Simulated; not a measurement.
Rh2+, configuration [Ar] 3d10 4s1 4p6 4d7 4f1 (not the ground configuration). Method: scalar-relativistic Kohn-Sham, PW91, spin-unpolarised, spherical densities, point nucleus; computed with a radial shooting solver on a logarithmic mesh with Libxc functionals.

X-ray form factor f0, the Fourier transform of the density (f0(0) = 43):

sin(theta)/lambda (1/angstrom),f0 (electrons)
0.05,42.056
0.1,40.188
0.15,38.057
0.2,35.642
0.25,33.100
0.3,30.637
0.4,26.394
0.5,23.195
0.6,20.817
0.8,17.331
1,14.434
1.25,11.283
1.5,8.884
2,6.266

The calculation behind this needed 0.12 s (wall time) on one thread (processor not recorded).
